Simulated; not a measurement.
Reactions of C$_{2}$H$_{5}$BOS, SMILES `BCC(O)=S`.

Computed with an electronic-structure code on PBE0-D4/def2-TZVP structures; ΔE is electronic, products minus reactants. CCSD(T)/CBS adds triple-zeta CCSD(T) − MP2 to the extrapolated MP2 energy (def2 sets, frozen cores). This one scheme is used for every species. Elements past krypton have def2 core potentials. For As, Te outer-core shells are correlated without core-valence functions, which leaves a few kJ/mol of doubt a bond. Scalar relativity is left out up to krypton. One conformer a species, not always the lowest. Close contacts that the SMILES don't draw, and that count in the energies: H···B 1.36 Å in `B[As](C)[SiH3]`.

(1) Order these by ΔE at CCSD(T)/CBS, lowest first. (Best estimate.)
A. `BCC(O)=S` + `[SiH3]N[SiH3]` → `BN([SiH3])[SiH3]` + `CC(O)=S`
B. `BCC(O)=S` + `OCS` → `BSCO` + `CC(O)=S`
C. `BCC(O)=S` + BH₃ → `BB` + `CC(O)=S`
D. `BCC(O)=S` + H₂Te → `OC(=S)[TeH]` + `BC`
E. `BCC(O)=S` + `C[AsH][SiH3]` → `B[As](C)[SiH3]` + `CC(O)=S`
F. `BCC(O)=S` + `N[SiH3]` → `BCN[SiH3]` + `OC=S`
G. `BCC(O)=S` + H₂ → `OC=S` + `BC`
H. `BCC(O)=S` + `FCS` → `BCSCF` + `OC=S`

Largest T1 diagnostic: 0.018, for `OC=S`.

## Answers

(1) A (-1.53 eV), B (-1.39 eV), E (-0.67 eV), G (-0.38 eV), C (-0.21 eV), D (+0.08 eV), H (+0.26 eV), F (+0.70 eV).

Wall times of runs on species here (2 to 12 atoms): PBE0-D4/def2-TZVP relaxation (19 runs), 0.15 s to 1.8 min each; PBE0-D4/def2-TZVP vibrational analysis (16 runs), 0.15 s to 3.5 min each. They ran on 2 to 4 threads of various Arm Neoverse and Intel Xeon processors (where recorded). Some hosts were shared with other jobs. The program was a development build.
